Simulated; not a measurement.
Trial structure: [H6NSi2]− (intended: bonds 6 H–Si, 2 N–Si), positions of Si1 and N2 exchanged.

```xyz
9

Si    -0.0010    -0.2193    -0.6120
N      1.5407    -0.1994     0.0209
Si    -1.5448     0.1685    -0.1180
H      2.4362    -0.9791    -0.8851
H      2.2178     1.1375     0.1510
H      1.7921    -0.7933     1.3769
H     -2.1501    -0.6684     0.9750
H     -2.4673    -0.0086    -1.2774
H     -1.8237     1.5621     0.3687
```
Charge -1, spin multiplicity 1.

### Question
Does this structure survive relaxation with PBE0-D3(BJ)/def2-TZVPD, restricted, and what comes out?

### Answer
After 29 energy evaluations the energy has fallen by 11.49 eV and it rearranges. Against the start: Newly counted as bonds: N2–H4 (1.49 → 1.01 Å), N2–H5 (1.50 → 1.02 Å), N2–H6 (1.50 → 1.01 Å). The end point (C1): minimum.

Final geometry:
```xyz
9

Si     0.2825    -1.1082    -1.2811
N      1.5731    -0.1517     0.0894
Si    -1.4475    -0.0127    -0.1820
H      2.4410     0.0787    -0.3774
H      1.1120     0.6987     0.4139
H      1.7609    -0.7532     0.8766
H     -2.2455    -0.4928     1.0395
H     -2.6143     0.4725    -1.0236
H     -0.8623     1.2688     0.4447
```

Another start of this set ends 3.01 eV lower at this level (the intended structure, bonds 6 H–Si, 2 N–Si; Cs). Bonds are judged by distance (1.2 times the sum of covalent radii, 1.32 for bridging hydrogen, 1.5 where pieces are held stiffly; atoms across a flat four-ring of two O, N, S or halogen bridges, and doubly bridged s-block atoms, are not joined).
